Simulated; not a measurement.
Species: Si29H24(OH)12 nanodot, groups spread as far apart as possible, charge 0, multiplicity 1, gas phase. Level: PBE-D3(BJ)/def2-SVP.  1 Ha = 27.2114 eV.

```
state (all at the geometry of the parent)  total energy (Ha)
-----------------------------------------  -----------------
parent, N electrons                              -9312.14975
N − 1 electrons                                  -9311.89745
N + 1 electrons                                  -9312.22007
```

The Kohn–Sham HOMO–LUMO gap of the parent is 2.30 eV, and the atom farthest from the centroid lies 6.1 Å from it.

Question: Work out the vertical ionisation energy, the vertical electron affinity and the fundamental gap. Read what the fundamental gap exceeds the Kohn–Sham gap by as a charging energy e²/C, and give C and the radius of a conducting sphere of that capacitance.

Answer: IE = E(N − 1) − E(N) = 0.25230 Ha = 6.87 eV. EA = E(N) − E(N + 1) = 0.07032 Ha = 1.91 eV. Both are measured against an electron at rest far away. Fundamental gap IE − EA = 4.96 eV. The basis has no diffuse functions, which puts the anion too high, so the affinity is too small and the gap too large. Charging energy U = 4.96 − 2.30 = 2.66 eV. C = e²/U = 0.1602 aF·eV / 2.66 eV = 0.060 aF. A sphere has C = 4πε₀R, so R = 14.40 eV·Å / U = 5.4 Å, against 6.1 Å to the farthest nucleus. The reading is a model: it holds as far as a semilocal functional adds the electron as a classical charge, and a dielectric around the species lowers U.
